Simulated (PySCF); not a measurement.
Estimate the missing entries of this data sheet.

Species: C4H7BF2O3.
Cartesian coordinates in Å at the PBE0-D3(BJ)/def2-SVP level; atoms count from 1:
```xyz
17
C4H7BF2O3 angstrom
F      2.8319   -0.9160    1.3253
C      2.3440   -1.2380    0.1068
F      2.8118   -2.4373   -0.2233
O      0.9861   -1.3414    0.1589
C      0.3007   -0.1398    0.3396
C     -1.1605   -0.4565    0.5509
C     -1.9699    0.8241    0.5245
O     -1.7084    1.5789   -0.6412
B     -0.5107    1.4746   -1.2634
O      0.4885    0.6660   -0.7962
H      2.6896   -0.4792   -0.6155
H      0.7241    0.3965    1.2094
H     -1.4774   -1.1320   -0.2604
H     -1.2939   -0.9916    1.5022
H     -1.7448    1.4469    1.4087
H     -3.0470    0.6029    0.5495
H     -0.3075    2.1186   -2.2592
```

```json
{"property": "point group", "level": "PBE0-D3(BJ)/def2-SVP", "value": "?"}
{"property": "rotational constants A, B, C", "level": "PBE0-D3(BJ)/def2-SVP", "value": "3.414, 0.698, 0.660 GHz"}
{"property": "dipole moment", "level": "CAM-B3LYP/def2-SVPD", "value": "?"}
{"property": "HOMO energy", "level": "CAM-B3LYP/def2-SVPD", "value": "-10.46 eV"}
{"property": "LUMO energy", "level": "CAM-B3LYP/def2-SVPD", "value": "?"}
{"property": "lowest singlet excitation", "level": "TDDFT CAM-B3LYP/def2-SVPD", "value": "8.13 eV (153 nm, f = 0.021)"}
{"property": "strongest line among the 10 lowest singlet transitions", "level": "TDDFT CAM-B3LYP/def2-SVPD", "value": "?"}
{"property": "lowest triplet excitation (Tamm–Dancoff)", "level": "TDA CAM-B3LYP/def2-SVPD", "value": "7.33 eV"}
{"property": "static isotropic polarisability", "level": "CAM-B3LYP/def2-SVPD", "value": "71.5 au"}
{"property": "vertical ionisation energy", "level": "ΔSCF CAM-B3LYP/def2-SVPD", "value": "?"}
{"property": "electronic spatial extent ⟨r²⟩ about the centre of nuclear charge", "level": "CAM-B3LYP/def2-SVPD", "value": "?"}
{"property": "13C chemical shifts (computed TMS as zero) by class", "level": "GIAO PBE/pcSseg-1", "value": "?"}
{"property": "1H chemical shifts (computed TMS as zero) by class", "level": "GIAO PBE/pcSseg-1", "value": "6.75 (H11), 5.53 (H12), 4.20 (H17), 4.16 (H15), 4.08 (H16), 1.88 (H13), 1.88 (H14) ppm"}
{"property": "isotropic shieldings of nuclei other than C and H, by class", "level": "GIAO PBE/pcSseg-1", "value": "73 (B9), 148 (O10), 161 (O4), 188 (O8), 267 (F1), 271 (F3) ppm"}
```

The electronic properties come from PySCF, for the isolated species, density fitting.

The strongest line among the 10 lowest singlet transitions?

S10 at 9.58 eV (129 nm, f = 0.069).

Give the electronic spatial extent ⟨r²⟩ about the centre of nuclear charge.

1650 bohr².

The LUMO energy?

0.79 eV.

The vertical ionisation energy?

11.28 eV.

What is the point group?

C1.

Give the dipole moment.

2.46 D.

The 13C chemical shifts (computed TMS as zero) by class?

123.1 (C2), 94.2 (C5), 63.4 (C7), 35.6 (C6) ppm.

A dipole of 2.46 D is allowed in C1, and pure rotational transitions are dipole-allowed. The rotational constants make it an asymmetric top with κ = (2B − A − C)/(A − C) = -0.97, nearer the prolate limit (−1). The vertical singlet–triplet gap S1 − T1 is 0.80 eV (TDDFT singlet less Tamm–Dancoff triplet; S1: HOMO→LUMO, weight 0.73; T1: HOMO→LUMO+1, weight 0.52). No computed singlet falls in the visible range (750 to 380 nm, 1.65 to 3.26 eV); S1 lies 4.87 eV above its blue end. The dipole equals about 8.2 × 10⁻³⁰ C·m (1 D = 3.33564 × 10⁻³⁰ C·m).

One conformer stands for the species.

Wall-clock times with 17 atoms in the input: PBE/pcSseg-1 NMR shielding, 80 s; PBE0-D3(BJ)/def2-SVP geometry optimisation, 5.1 min; TDDFT CAM-B3LYP/def2-SVPD, 17 min. They ran on one thread of Arm Neoverse N1. The times give a sense of scale, and aren't a controlled comparison. The hosts were shared with other jobs, which can slow a run.
